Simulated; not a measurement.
The cluster GeC₅, relaxed as a singlet with RKS PBE-D4/def2-SVP, starting from the GFN2-xTB geometry. Force threshold 0.02 eV/Å.

The restricted singlet is unstable towards broken spin symmetry in Hartree–Fock (as tested in another run); at PBE-D4/def2-SVP this wasn't settled. Another isomer (singlet) lies 0.63 eV lower at PBE0-D4/def2-TZVP; other spin states weren't run for this one.

Start:

Cartesian coordinates in Å:
```
Ge -0.9811 1.0611 0.9499
C -1.1093 0.6842 -1.0111
C -0.2675 -0.2237 -1.3063
C 0.9516 -0.7722 0.5681
C 0.5600 -0.0648 1.5509
C 0.8463 -0.6846 -0.7516
```

(1) Estimate the energy that the relaxation releases and the steps that it takes.

(2) Does the start keep its bonding and symmetry?

(3) Predict the relaxed structure.

## Answers

(1) 0.47 eV, in 21 steps; 14 s on 4 threads of Arm Neoverse V2 on a shared host. No frequencies were taken in this run, so the end may be a saddle point.

(2) By distances, no bond broke or formed. The bond that changes most is C4–C5, from 1.27 to 1.31 Å (atoms count from 1). Point group Cs at the start, C2v at the end, both within 0.05 Å.

(3) 
```csv
atom,x (Å),y (Å),z (Å)
Ge1,-1.171,1.240,1.125
C2,-0.886,0.553,-0.724
C3,-0.185,-0.218,-1.516
C4,1.172,-0.828,0.567
C5,0.376,-0.014,1.213
C6,0.693,-0.734,-0.666
```
Bond lengths: 4 × C–C 1.31 to 1.33 Å; 2 × C–Ge 1.99 Å.
